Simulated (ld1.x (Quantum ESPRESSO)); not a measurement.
## Tb (Z = 65): TM pseudisation with PBE, scalar-relativistic reference atom.

Input for ld1.x (Quantum ESPRESSO) 7.5:

```
&input
   title='Tb', zed=65., rel=1, dft='PBE', iswitch=3,
   config='[Xe] 4f8.5 5d0.5 6s2 6p0',
   nld=4, rlderiv=4.55, eminld=-2.0, emaxld=5.0, deld=0.02
 /
 &inputp
   pseudotype=2, tm=.true., lloc=2,
   nlcc=.false.,
   file_pseudopw='Tb.UPF', file_wfcaegen='ae.wfc', file_wfcncgen='nc.wfc', file_beta='beta', file_chi='chi'
 /
4
6S  1  0   2.00   0.00  3.05  3.05  0.0
6P  2  1   0.00   0.00  4.20  4.20  0.0
4F  4  3   8.50   0.00  0.95  0.95  0.0
5D  3  2   0.50   0.00  2.55  2.55  0.0
 &test
   configts(1)='4f8.5 5d0.5 6s2 6p0'
 /
```

Command:

```bash
ld1.x < Tb.in > Tb.out
```

Output (shortened: banner, matrices, multipoles, cross overlaps and the repeated all-electron block are left out):

```
[... start of the log left out ...]
     s(2P/2P) =  1.000000  <r> =   0.0809  <r2> =    0.0080  r(max) =   0.0632
     s(3S/3S) =  1.000000  <r> =   0.2394  <r2> =    0.0655  r(max) =   0.2205
     s(3P/3P) =  1.000000  <r> =   0.2381  <r2> =    0.0657  r(max) =   0.2150
     s(4S/4S) =  1.000000  <r> =   0.5412  <r2> =    0.3305  r(max) =   0.5031
     s(4P/4P) =  1.000000  <r> =   0.5732  <r2> =    0.3737  r(max) =   0.5289
     s(3D/3D) =  1.000000  <r> =   0.2165  <r2> =    0.0551  r(max) =   0.1761
     s(5S/5S) =  1.000000  <r> =   1.3170  <r2> =    1.9529  r(max) =   1.1772
     s(5P/5P) =  1.000000  <r> =   1.5537  <r2> =    2.7491  r(max) =   1.3339
     s(4D/4D) =  1.000000  <r> =   0.6227  <r2> =    0.4500  r(max) =   0.5491
     s(4F/4F) =  1.000000  <r> =   0.8711  <r2> =    1.0268  r(max) =   0.5561
     s(5D/5D) =  1.000000  <r> =   3.0938  <r2> =   12.1163  r(max) =   2.0150
     s(6S/6S) =  1.000000  <r> =   4.0394  <r2> =   18.5785  r(max) =   3.4063
     s(6P/6P) =  1.000000  <r> =   5.7620  <r2> =   38.3928  r(max) =   4.6558

     ------------------------ End of All-electron run ------------------------

     --------------------- Generating NC pseudopotential ---------------------

      Generating local pot.: lloc=2, matching radius rcloc =   2.5500

      Wfc   6S  rcut= 3.082  Using Troullier-Martins method

      Wfc   6P  rcut= 4.160  Using Troullier-Martins method

      Wfc   4F  rcut= 0.952  Using Troullier-Martins method

     ------------------- End of pseudopotential generation -------------------

     Computing logarithmic derivative in   4.56940

 %%%%%%%%%%%%%%%%%%%%%%%%%%%%%%%%%%%%%%%%%%%%%%%%%%%%%%%%%%%%%%%%%%%%%%%%%%%%%%
     Error in routine run_pseudo (1):
     Errors in PS-KS equation
 %%%%%%%%%%%%%%%%%%%%%%%%%%%%%%%%%%%%%%%%%%%%%%%%%%%%%%%%%%%%%%%%%%%%%%%%%%%%%%

     stopping ...
```

The run stopped because the pseudo-atom solver did not find the valence states with the expected number of nodes, which is the usual sign of a ghost state.

The run took about 0.44 s on one core of a shared server CPU.
